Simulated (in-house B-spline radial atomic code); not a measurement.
# Solving the quasi-particle equation for 7s up of Am⁺

Configuration [Rn] 5f7 7s1, highest spin, start LDA VWN5; correlation leaves out the 4 deepest shells. Computed with an all-electron radial atomic-structure program (B-spline basis): all electrons, scalar-relativistic (spin-free one-electron X2C), finite nucleus, each spin shell either full or empty, empty states to l = 9 with an (l + 1/2)⁻⁴ tail; G0W0 by contour deformation at full frequency.

RPA overbinds a lone outer s electron by self-correlation, and G0W0 tends to as well.

At the mean-field level ε = -9.684 eV the matrix elements are Σx = -9.617 eV, v_xc = -8.241 eV and Σc(ε) = -1.659 eV, and the slope of the correlation self-energy is dΣc/dω = -0.1251. The quasi-particle energy solves E = ε + Σx − v_xc + Σc(E).

**Question.** What does the linearised equation give?

**Answer.** Z = 1/(1 − dΣc/dω) = 1/1.1251 = 0.8888. The first-order shift is Σx − v_xc + Σc(ε) = -9.617 − (-8.241) + (-1.659) = -3.035 eV, so E ≈ ε + Z × shift = -9.684 + 0.8888 × (-3.035) = -12.382 eV.

**Question.** How does that compare with the full solution and with static screening?

**Answer.** Solving the equation at full frequency dependence gives E = -12.406 eV, where Σc = -1.346 eV and the weight is 0.866; the linearised value is off by 24 meV. Leaving Z out would give -12.719 eV. Static COHSEX puts -3.091 eV in place of Σc and gives -14.151 eV, 1.75 eV deeper.

The calculation behind this took 40 s of wall time on one thread of Intel Xeon Platinum 8488C (Sapphire Rapids). The host was shared with other jobs, which can slow a run.
